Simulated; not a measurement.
Co3+, 24 electrons, occupied as [Ar] 3d6.

All-electron calculation, Dirac Kohn-Sham, exchange-only LDA, spin-unpolarised, spherical densities, point nucleus; open shells are shared between the two j in proportion to 2j + 1. Program: a radial shooting solver on a logarithmic mesh with Libxc functionals.

Energy parts (eV):
part                  energy
total             -37724.179
kinetic            38318.877
electron-nucleus  -89713.275
Hartree            15130.702
exchange           -1460.484

Orbitals (lengths in bohr, moments of r in powers of bohr; r(max) is where P^2 peaks):
| orbital | occ. | eigenvalue (eV) | r(max) | <r> | <r^2> | small-component weight |
|---|---|---|---|---|---|---|
| 1s1/2 | 2 | -7611.513 | 0.03684 | 0.05628 | 0.004260 | 9.42e-03 |
| 2s1/2 | 2 | -934.0819 | 0.2136 | 0.2559 | 0.07734 | 1.75e-03 |
| 2p1/2 | 2 | -816.2921 | 0.1703 | 0.2231 | 0.06125 | 1.73e-03 |
| 2p3/2 | 4 | -801.5123 | 0.1728 | 0.2262 | 0.06285 | 1.71e-03 |
| 3s1/2 | 2 | -138.4050 | 0.6679 | 0.7701 | 0.6844 | 3.89e-04 |
| 3p1/2 | 2 | -103.1372 | 0.6708 | 0.8007 | 0.7547 | 3.49e-04 |
| 3p3/2 | 4 | -101.2338 | 0.6783 | 0.8100 | 0.7722 | 3.43e-04 |
| 3d3/2 | 2.4 | -43.8764 | 0.6505 | 0.9421 | 1.124 | 2.41e-04 |
| 3d5/2 | 3.6 | -43.6555 | 0.6530 | 0.9461 | 1.134 | 2.39e-04 |
| 4s1/2 | 0 | -31.3670 | 1.948 | 2.193 | 5.432 | 6.63e-05 |
| 4p1/2 | 0 | -23.9519 | 2.213 | 2.515 | 7.177 | 5.26e-05 |
| 4p3/2 | 0 | -23.7453 | 2.233 | 2.535 | 7.293 | 5.21e-05 |

The highest occupied level is 3d5/2 at -43.655 eV. For comparison, the ionisation energy in NIST's Atomic Spectra Database is 51.3 eV (semi-empirical). In exact Kohn-Sham theory the highest level is minus the ionisation energy, but local and semilocal functionals leave it too shallow, through self-interaction and a potential that decays too fast; potentials with the right tail come closer. Summed over all electrons, <r^2> = 13.28 bohr^2, which gives a Langevin (diamagnetic) susceptibility term of -10.5 x 10^-6 cm^3/mol. The density falls to 0.001 e/bohr^3 at r = 2.73 bohr.

Beside tabulated values, note that spin-unpolarised runs miss the spin-polarisation part of the exchange energy of open shells.

Time and hardware: the calculation behind this needed 0.1 s of wall time on one thread (processor not recorded).
